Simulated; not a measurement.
# Abstraction of F: NOF + Ge(CH3)F2 → NO + Ge(CH3)F3

Species: NOF (nitrosyl fluoride) `O=NF`, singlet; Ge(CH3)F2, doublet; NO (nitric oxide), doublet; Ge(CH3)F3, singlet. A radical takes F: the energy is the difference in strength between the N–F bond broken and the Ge–F bond made.

Shapes, held fixed at every level: PBE0-D4/def2-TZVP. Programs: an electronic-structure code. The zero-point and thermal change to 298 K, harmonic and unscaled (PBE0-D4/def2-TZVP), is +2.4 kJ/mol.

Estimate ΔH(298 K) of this reaction.

The highest level, CCSD(T)/def2-TZVPP, gives ΔH(298 K) = -314.1 kJ/mol; the levels span -393.0 to -263.4. The column of differences is taken from that level and isn't an error. No measured value is set beside it here. Open shells run unrestricted unless RO is named. Relativity is left out for Ge unless named. Correlated rows may include outer-core shells of Ge, which these sets cover unevenly. Core time is wall time times threads, on shared x86 and Arm servers, and rough.

```
               level                    kind  ΔH(298 K) (kJ/mol)  less CCSD(T)/def2-TZVPP core time (sum over the molecules)
       HF/def2-TZVPP            Hartree–Fock              -393.0                    -78.9                                  –
r2SCAN-D4/def2-TZVPP                meta-GGA              -263.4                    +50.7                               31 s
  PBE0-D4/def2-TZVPP           global hybrid              -278.7                    +35.4                               19 s
  wB97M-V/def2-TZVPP  range-separated hybrid              -290.1                    +24.0                               59 s
  wB97X-V/def2-TZVPP  range-separated hybrid              -301.5                    +12.6                               51 s
       CCSD/def2-SVP   coupled cluster or CI              -341.4                    -27.3                                  –
  CCSD(T)/def2-TZVPP   coupled cluster or CI              -314.1                      0.0                            3.8 min
```

Run times: 28 timed runs behind this (inputs of 2 to 8 atoms) needed 0.4 s to 2.2 min of wall time each (median 2.3 s), on 2 to 4 threads of AMD EPYC 7R13 or AMD EPYC 9R45, plus one NVIDIA H100 GPU for one of the runs. Among them: PBE0-D4/def2-TZVPP single point (4 runs), 0.4 to 6.5 s each on 2 to 4 threads; PBE0-D4/def2-TZVP vibrational analysis (4 runs), 3.5 s to 2.2 min each on 2 to 4 threads. This isn't a like-for-like benchmark. The hosts and some GPUs were shared, so the times are rough. The program was a development build.
